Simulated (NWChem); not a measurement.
Molecule: C3H3NOSi; SMILES N#CC1=C[SiH2]O1

```xyz
9

N     -0.0785    -3.0035     0.0000
C     -0.0124    -1.8468     0.0000
C      0.1001    -0.4165     0.0000
C      1.2000     0.3759     0.0000
Si    -0.0392     1.7513     0.0000
O     -1.0519     0.3259     0.0000
H      2.2480     0.0900     0.0000
H     -0.2307     2.5668     1.2269
H     -0.2307     2.5668    -1.2269
```
Atoms are numbered in this order, from 1.

Computed with NWChem. All runs use the structure optimised with PBE0/def2-SVP. B3LYP is NWChem's, with the RPA form of VWN correlation. Total energies of different functionals are on different scales.

```csv
level,energy (Ha),highest occupied level (eV),orbital gap (eV),dipole (D)
PBE/def2-TZVP,-535.2222,-6.49,3.65,4.40
B3LYP/def2-TZVP,-535.6771,-7.45,5.32,4.60
BLYP/def2-TZVP,-535.5971,-6.33,3.65,4.46
PBE0/def2-TZVP,-535.2490,-7.69,5.75,4.56
"LDA (Slater exchange, VWN5)/def2-TZVP",-532.4783,-6.70,3.63,4.56
```
